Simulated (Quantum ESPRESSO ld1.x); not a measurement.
Species: Am85+. Configuration: [Ne].

Method: scalar-relativistic Kohn-Sham, LDA (Slater exchange, VWN5 correlation), spin-polarised, spherical densities, point nucleus; computed with ld1.x of Quantum ESPRESSO 7.5.

Energy parts (eV):
part                      energy
total                  -530880.7
kinetic                 676617.4
electron-nucleus      -1232873.8
Hartree                  30190.8
exchange-correlation     -4815.3

Orbitals (lengths in bohr, moments of r in powers of bohr; r(max) is where P^2 peaks; r(90%) holds 90 % of the orbital's charge):
[
 {"orbital": "1s", "occ.": "2", "eigenvalue (eV)": "-134608", "r(max)": "0.0076", "r(90%)": "0.0241", "<1/r>": "130.7", "<r>": "0.01298"},
 {"orbital": "2s", "occ.": "2", "eigenvalue (eV)": "-32306.0", "r(max)": "0.045", "r(90%)": "0.0841", "<1/r>": "31.20", "<r>": "0.05385"},
 {"orbital": "2p", "occ.": "6", "eigenvalue (eV)": "-28075.9", "r(max)": "0.039", "r(90%)": "0.0823", "<1/r>": "25.53", "<r>": "0.05042"}
]

The highest occupied level is 2p at -28076 eV. For comparison, the ionisation energy in NIST's Atomic Spectra Database is 27110 eV (theoretical). In exact Kohn-Sham theory the highest level is minus the ionisation energy; the functional's error, spin-orbit coupling or QED terms that a run lacks, the filling of open shells and the uncertainty of a tabulated value can all part the two.

Beside tabulated values, note that scalar-relativistic runs lack spin-orbit coupling.

Time and hardware: the run behind this took 0.89 s of wall time on one thread (processor not recorded).
